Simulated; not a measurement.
Reactions of BFGeH5NO, SMILES `NB(F)[O][GeH3]`.

Computed with an electronic-structure code on PBE0-D4/def2-TZVP structures; ΔE is electronic, products minus reactants. CCSD(T)/CBS is the MP2 limit (def2-TZVPP, def2-QZVPP) plus CCSD(T) − MP2 in def2-TZVPP, frozen cores. This one scheme is used for every species. DFT in def2-TZVPP. B3LYP here is the variant with VWN-RPA as its local correlation; programs differ in this. For Br, Ge, Mg outer-core shells are correlated without core-valence functions, which leaves a few kJ/mol of doubt a bond. Scalar relativity is left out up to krypton. Each species was taken in one conformer, which may not be the lowest.

```tsv
reaction	MP2/CBS(def2) (kcal/mol)	CCSD/CBS(def2) (kcal/mol)	B3LYP-D4 (kcal/mol)	CCSD(T)/CBS(def2) (kcal/mol)
`NB(F)[O][GeH3]` + `CC(C)Cl` → `[Cl][GeH3]` + `CC(C)OB(N)F`	-3.0	-4.5	-5.3	-4.1
`NB(F)[O][GeH3]` + `C[SiH2]BN` → `N[BH][GeH3]` + `C[SiH2]OB(N)F`	-22.0	-21.7	-20.5	-21.3
`NB(F)[O][GeH3]` + `CSCO` → `OC[S][GeH3]` + `COB(N)F`	12.0	11.0	9.8	10.9
`NB(F)[O][GeH3]` + HBr → `NB(F)Br` + `[OH][GeH3]`	11.4	13.5	13.8	12.9
`NB(F)[O][GeH3]` + `[MgH][Cl]` → `FB[O][GeH3]` + `[NH2][Mg][Cl]`	8.8	10.8	12.8	10.5
`NB(F)[O][GeH3]` + `CC(N)=O` → `NB(N)F` + `CC(=O)[O][GeH3]`	6.0	6.1	6.6	5.7
`NB(F)[O][GeH3]` + `C[SiH2]OC(F)(F)F` → `C[SiH2]OB(N)F` + `FC(F)(F)[O][GeH3]`	-1.8	-2.0	-2.1	-1.8
`NB(F)[O][GeH3]` + `CC1CO1` → `CB(N)F` + `[GeH3][O]C1CO1`	36.5	36.2	34.4	35.6
`NB(F)[O][GeH3]` + `[SiH3][SiH2]S` → `[SiH3][SiH2][S][GeH3]` + `NB(O)F`	-5.3	-3.6	-3.6	-4.2
`NB(F)[O][GeH3]` + `C=C(Cl)Br` → `NB(Cl)[O][GeH3]` + `C=C(F)Br`	19.1	18.0	16.3	17.8
```

Largest T1 diagnostic: 0.014, for `CC(=O)[O][GeH3]`.

Wall-clock times of runs on species here (2 to 16 atoms): PBE0-D4/def2-TZVPP single point (30 runs), 0.4 to 9.5 s each on 2 to 4 threads, plus one NVIDIA H100 GPU for 3 of the runs; PBE0-D4/def2-TZVP vibrational analysis (22 runs), 3.5 s to 3.4 min each on 2 to 4 threads, plus one NVIDIA H100 GPU for one of the runs. They ran on various AMD EPYC, Arm Neoverse and Intel Xeon processors (where recorded). Some hosts and some GPUs were shared with other jobs. The program was a development build.
